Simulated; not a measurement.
Cost and result for the atomization energy of `C=C[B](C)[InH2]` (13 atoms, 12 bonds).

```xyz
13

C     1.780   -0.229   -1.266
C     1.151   -0.691   -0.181
B    -0.203   -0.144    0.332
C    -0.628   -0.414    1.813
In   -1.525    1.085   -1.040
H     2.765   -0.576   -1.568
H     1.339    0.544   -1.891
H     1.672   -1.456    0.401
H    -1.704   -0.450    1.997
H    -0.159   -1.300    2.253
H    -0.257    0.449    2.390
H    -1.326    2.778   -1.391
H    -2.907    0.404   -1.851
```

Charge 0, multiplicity 1. Correlated methods include outer-core shells of In, which these sets cover unevenly. In: def2 effective core potential. All single points use the PBE0-D4/def2-TZVP geometry. It is one conformer, not always the lowest. Program: an electronic-structure code. All runs use 4 threads of an AMD EPYC 9R45 on a shared host. Times are those of one run each, without the atoms' runs, and a repeat can differ threefold. Electronic energies, without spin–orbit coupling; frozen cores. CCSD(T)/CBS adds CCSD(T) − MP2 in def2-TZVPP to the MP2 limit, and its time is that of the two runs behind it. T1 = 0.013; the RHF reference is unstable towards UHF. With those shells the extrapolation isn't a true limit. HSE06 is the plane-wave form, built on full-range PBE exchange.

CCSD(T)/CBS is a level of theory with its own doubt, some kJ/mol a heavy atom from the limit and from the frozen cores, so smaller differences don't rank the functionals.

```csv
level,functions,wall time
LDA (SPW92)/def2-TZVPP,286,0.7 s
revPBE-D4/def2-TZVPP,286,1.1 s
PBE0-D4/def2-TZVPP,286,1.4 s
HSE06-D4/def2-TZVPP,286,1.6 s
CAM-B3LYP-D4/def2-TZVPP,286,1.8 s
r2SCAN-D4/def2-TZVPP (with forces),286,2 s
r2SCANh-D4/def2-TZVPP,286,2 s
B97M-V/def2-TZVPP,286,3.5 s
ωB97X-V/def2-TZVPP,286,3.5 s
CCSD(T)/def2-SVP,122,3.6 s
MP2/def2-QZVPP,550,13 s
CCSD(T)/def2-TZVPP,286,100 s
CCSD(T)/CBS(def2),–,120 s
```

Task: What atomization energy does each give, and how far from CCSD(T)/CBS? (Estimate.)

Result: The calculation gave: 
```
                             level  atomization (kJ/mol)  difference from CCSD(T)/CBS  per bond
            LDA (SPW92)/def2-TZVPP                5236.8                        624.6      52.1
              revPBE-D4/def2-TZVPP                4593.9                        -18.3      -1.5
                PBE0-D4/def2-TZVPP                4647.6                         35.4       3.0
               HSE06-D4/def2-TZVPP                4649.9                         37.7       3.1
           CAM-B3LYP-D4/def2-TZVPP                4642.6                         30.4       2.5
r2SCAN-D4/def2-TZVPP (with forces)                4643.4                         31.2       2.6
             r2SCANh-D4/def2-TZVPP                4624.5                         12.3       1.0
                 B97M-V/def2-TZVPP                4655.8                         43.6       3.6
                ωB97X-V/def2-TZVPP                4630.2                         18.0       1.5
                  CCSD(T)/def2-SVP                4422.7                       -189.5     -15.8
                    MP2/def2-QZVPP                4605.3                         -6.9      -0.6
                CCSD(T)/def2-TZVPP                4519.4                        -92.8      -7.7
                 CCSD(T)/CBS(def2)                4612.2                          0.0       0.0
```

The D4 term adds +42.9 kJ/mol with B3LYP and +22.7 kJ/mol with PBE0; it sums over pairs of atoms, weighted by their polarisabilities, and B3LYP, whose exchange is more repulsive, gets the larger term. From PBE to PBE0 (25 % exact exchange), in def2-TZVPP and without D4, the atomization energy moves by −45.3 kJ/mol: exact exchange takes away binding that semilocal exchange gives to molecules. Leaving LDA and LC-ωPBE aside and taking each functional with its dispersion term where it has one, the values, not all of them listed here, spread over 166.7 kJ/mol, from BHLYP-D4 to PBE-D4. LDA lies +566.6 kJ/mol from PBE without D4, its usual overbinding.

B3LYP here is the variant with VWN-RPA as its local correlation; programs differ in this.

Spin–orbit coupling would lower the free In atoms strongly, and the atomization energy with them, by more than many differences here.
